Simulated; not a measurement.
# Abstraction of Cl: C4H9Cl + BF2 → C4H9 + BClF2

Species: C4H9Cl (1-chlorobutane) `CCCCCl`, singlet; BF2 `F[B]F`, doublet; C4H9 (1-butyl radical) `[CH2]CCC`, doublet; BClF2 (chlorodifluoroborane) `FB(F)Cl`, singlet. A radical takes Cl: the energy is the difference in strength between the C–Cl bond broken and the B–Cl bond made.

Shapes, held fixed at every level: PBE0-D4/def2-TZVP. Flexible molecules stand in one conformer, not always the lowest. Programs: an electronic-structure code. The zero-point and thermal change to 298 K, harmonic and unscaled (PBE0-D4/def2-TZVP), is -7.6 kJ/mol.

| level | kind | ΔH(298 K) (kJ/mol) | less CCSD/def2-SVP |
| --- | --- | --- | --- |
| MP2/def2-TZVPP | perturbation theory | -148.6 | +29.5 |
| HF/def2-TZVPP | Hartree–Fock | -174.3 | +3.8 |
| r2SCAN-D4/def2-TZVPP | meta-GGA | -163.2 | +14.9 |
| BHLYP-D4/def2-TZVPP | global hybrid | -167.3 | +10.8 |
| PBE0-D4/def2-TZVPP | global hybrid | -155.0 | +23.1 |
| r2SCAN0-D4/def2-TZVPP | global hybrid | -166.0 | +12.1 |
| wB97X-V/def2-TZVPP | range-separated hybrid | -157.4 | +20.7 |
| CCSD/def2-SVP | coupled cluster or CI | -178.1 | 0.0 |

The highest level, CCSD/def2-SVP, gives ΔH(298 K) = -178.1 kJ/mol; the levels span -178.1 to -148.6. The column of differences is taken from that level and isn't an error. No measured value is set beside it here. Open shells run unrestricted. CCSD/def2-SVP lies outside the range of all other levels here, so it shouldn't be taken on trust.

Time and hardware: 32 timed runs behind this (inputs of 3 to 14 atoms) took 0.55 s to 2.7 min of wall time each (median 3.5 s), on 2 to 4 threads of Arm Neoverse V1 or Intel Xeon 6975P-C (where recorded). Of these: PBE0-D4/def2-TZVPP single point (4 runs), 0.85 to 4.6 s each; PBE0-D4/def2-TZVP vibrational analysis (4 runs), 7 s to 2.7 min each. Each time covers all that its run computed. Some hosts were shared, and the program was a development build.
